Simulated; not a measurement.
Ionisation ladder of mendelevium, from Md66+ to Md87+. Each ion is in the ground configuration listed by NIST, and IE = E(next ion) - E(this ion). Method: scalar-relativistic Kohn-Sham, exchange-only LDA, spin-polarised, spherical densities, point nucleus; open shells are filled with parallel spins first (spin-orbit coupling, left out, can overturn this in heavy ions); computed with a radial shooting solver on a logarithmic mesh with Libxc functionals.

| species | configuration | E (hartree) | IE, Delta-SCF (eV) | -e(HOMO) (eV) | HOMO | <r> HOMO (bohr) | IE, NIST (eV) | kind | error (eV) |
|---|---|---|---|---|---|---|---|---|---|
| Md66+ | [Ar] 3d10 4s2 4p5 | -31813.4810 | 4930.9 | 4893.4 | 4p down | 0.266 | 4800 | theory | +130.9 |
| Md67+ | [Ar] 3d10 4s2 4p4 | -31632.2737 | 5013.4 | 4976.6 | 4p down | 0.265 | 4890 | theory | +123.4 |
| Md68+ | [Ar] 3d10 4s2 4p3 | -31448.0339 | 5119.2 | 5080.4 | 4p up | 0.264 | 4970 | theory | +149.2 |
| Md69+ | [Ar] 3d10 4s2 4p2 | -31259.9086 | 5204.4 | 5165.9 | 4p up | 0.263 | 5580 | theory | -375.6 |
| Md70+ | [Ar] 3d10 4s2 4p1 | -31068.6506 | 5288.4 | 5250.6 | 4p up | 0.262 | 5680 | theory | -391.6 |
| Md71+ | [Ar] 3d10 4s2 | -30874.3049 | 5970.1 | 5931.7 | 4s | 0.247 | 5930 | theory | +40.1 |
| Md72+ | [Ar] 3d10 4s1 | -30654.9061 | 6068.5 | 6029.7 | 4s up | 0.246 | 6030 | theory | +38.5 |
| Md73+ | [Ar] 3d10 | -30431.8922 | 9556.1 | 9467.7 | 3d | 0.119 | 9430 | theory | +126.1 |
| Md74+ | [Ar] 3d9 | -30080.7137 | 9747.2 | 9658.4 | 3d down | 0.118 | 9620 | theory | +127.2 |
| Md75+ | [Ar] 3d8 | -29722.5122 | 9939.1 | 9849.9 | 3d down | 0.118 | 9810 | theory | +129.1 |
| Md76+ | [Ar] 3d7 | -29357.2572 | 10131.7 | 10042.2 | 3d down | 0.117 | 10020 | theory | +111.7 |
| Md77+ | [Ar] 3d6 | -28984.9250 | 10324.6 | 10235.0 | 3d down | 0.116 | 10220 | theory | +104.6 |
| Md78+ | [Ar] 3d5 | -28605.5023 | 10572.6 | 10480.0 | 3d up | 0.116 | 10410 | theory | +162.6 |
| Md79+ | [Ar] 3d4 | -28216.9653 | 10772.0 | 10678.9 | 3d up | 0.115 | 10930 | theory | -158.0 |
| Md80+ | [Ar] 3d3 | -27821.1007 | 10972.2 | 10878.7 | 3d up | 0.115 | 11130 | theory | -157.8 |
| Md81+ | [Ar] 3d2 | -27417.8786 | 11173.1 | 11079.2 | 3d up | 0.114 | 11350 | theory | -176.9 |
| Md82+ | [Ar] 3d1 | -27007.2765 | 11374.2 | 11280.3 | 3d up | 0.113 | 11560 | theory | -185.8 |
| Md83+ | [Ar] | -26589.2823 | 12546.1 | 12466.4 | 3p | 0.126 | 12130 | theory | +416.1 |
| Md84+ | [Ne] 3s2 3p5 | -26128.2221 | 12725.4 | 12646.0 | 3p down | 0.125 | 12310 | theory | +415.4 |
| Md85+ | [Ne] 3s2 3p4 | -25660.5736 | 12901.6 | 12823.7 | 3p down | 0.125 | 12500 | theory | +401.6 |
| Md86+ | [Ne] 3s2 3p3 | -25186.4487 | 13131.8 | 13049.0 | 3p up | 0.124 | 12680 | theory | +451.8 |
| Md87+ | [Ne] 3s2 3p2 | -24703.8636 | 13314.3 | 13231.7 | 3p up | 0.124 | 14560 | theory | -1245.7 |

Reference values: NIST Atomic Spectra Database (exp. = measured, semi-emp. = semi-empirical, theory = theoretical value adopted there). The ionisation energy per charge of the ion left behind rises most, in proportion, at Md73+ ([Ar] 3d10), from 83.130 to 129.14 eV. Open shells are spherical and high-spin; term and fine-structure splittings are not resolved. Spin-orbit splitting is averaged out at the scalar-relativistic level.

Time and hardware: 23 timed runs behind this needed 0.11 to 0.19 s of wall time each (median 0.14 s), on one thread (processor not recorded).
